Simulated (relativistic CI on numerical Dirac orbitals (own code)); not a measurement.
**One change at a time: Ds⁶⁸⁺**

Base calculation: Dirac-Coulomb-Breit CI, KLI orbitals optimised for each configuration, model QED, unscaled Slater integrals.

Configurations in the expansion (outside the closed core [Ar] 3d10): 4s²4p⁶4d⁶, 4s²4p⁶4d⁵4f, 4s²4p⁵4d⁷, 4s²4p⁴4d⁸, 4s4p⁶4d⁷, 4s4p⁶4d⁶4f, 4p⁶4d⁸, 4s²4p⁶4d⁵5s, 4s4p⁵4d⁸, 4s²4p⁶4d⁵5d, 4s²4p⁶4d⁴5s², 4s²4p⁴4d⁷5s, 4s²4p⁶4d⁵6s, 4s4p⁶4d⁶5s, 4s4p⁶4d⁵5s², 4p⁶4d⁷5s. Levels of other configurations are missing.

Variants: (1) QED terms removed; (2) one mean potential for all configurations. Shifts of the energy above 4s²4p⁶4d⁶ ³F4, in eV, for the lowest level and the first level of each name with at least 55 % of one term (blank where a level changes its place among those of its configuration and J or its character, or is not in the variant):

```tsv
Level	Base	Δ(1)	Δ(2)
4s²4p⁶4d⁶ ³F4	0.000	0.000	0.000
4s²4p⁶4d⁶ ³P0	19.287	+0.003	-0.001
4s²4p⁶4d⁶ ³G5	143.124	-0.261	+0.002
4s²4p⁶4d⁶ ³H6	143.573	-0.261	+0.002
4s²4p⁶4d⁶ ³P1	158.784	-0.257	+0.001
4s²4p⁶4d⁶ ³F3	159.780	-0.257	+0.001
4s²4p⁶4d⁶ ⁵D2	276.756	-0.520	+0.003
4s²4p⁶4d⁶ ⁵D0	278.181	-0.519	+0.003
4s²4p⁶4d⁶ ³H5	284.641	-0.521	+0.003
4s²4p⁶4d⁶ ¹I6	287.322	-0.521	+0.003
4s²4p⁶4d⁶ ¹S0	327.872	-0.511	+0.002
4s²4p⁵4d⁷ ³P°0	455.209	+1.321	-0.352
```

At this charge energies of transitions that change n are usually good to better than 1 %, and those within a shell (Δn = 0) to a few per cent.

Ionisation energy from the two ground configurations alone: base 4964.96 eV. The NIST ASD value (theoretical) is 4960 eV.

LS names give the leading component of a level, which can be under half, so a name can repeat, a term be missing and a line seem to break the LS rules.

Cost: 3 timed runs behind this took 1.6 to 2.3 s of wall time each, on one thread (processor not recorded).
